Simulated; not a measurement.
Consider the isomerisation: `B1C[SiH2][SiH2]1` → `C[SiH]1B[SiH2]1`.

Calculated with an electronic-structure code (gas phase, PBE0-D4/def2-TZVP geometries, no zero-point term in ΔE). CBS: MP2 limit from def2 TZ/QZ plus the TZ coupled-cluster correction, frozen cores. DFT in def2-TZVPP.

| level | ΔE (eV) |
| --- | --- |
| LDA (SPW92) | 0.79 |
| r2SCANh-D4 | 0.81 |
| BHLYP-D4 | 0.81 |
| ωB97X-V | 0.90 |

Task: What does CCSD(T)/CBS give? (Estimate.)

Result: Computed: +0.76 eV. The listed levels differ from it by 0.03, 0.05, 0.05, 0.14 eV.

Task: What do rigid-rotor, harmonic-oscillator terms from PBE0-D4/def2-TZVP frequencies (298.15 K, 1 bar) make of the CCSD(T)/CBS value? (Best estimate.)

Result: The calculation gave: ΔZPE = +0.03 eV, ΔH = +0.82 eV, ΔS = 22 J/(mol·K), ΔG = +0.75 eV.

Largest T1 diagnostic among the species: 0.015.

From PBE to PBE0 (25 % exact exchange), in def2-TZVPP and without D4, ΔE moves by +0.09 eV. In def2-TZVPP, CCSD(T) changes the Hartree–Fock value by −0.13 eV (the triples alone add −0.04 eV) and MP2 by −0.12 eV. Leaving LDA and LC-ωPBE aside and taking each functional with its dispersion term where it has one, the values, not all of them listed here, spread over 0.28 eV, from BLYP-D4 to ωB97X-V. LDA lies +0.07 eV from PBE without D4.

Wall-clock times of runs on species here (11 atoms): BLYP-D4/def2-TZVPP single point (2 runs), 3.6 to 3.9 s each; PBE0-D4/def2-TZVPP single point (2 runs), 5.5 to 6.5 s each; wB97X-V/def2-TZVPP single point (2 runs), 14 to 15 s each; CCSD(T)/def2-TZVPP single point (2 runs), 9.5 to 9.7 min each. They ran on 2 threads of Arm Neoverse V1. The hosts were shared with other jobs. The program was a development build.
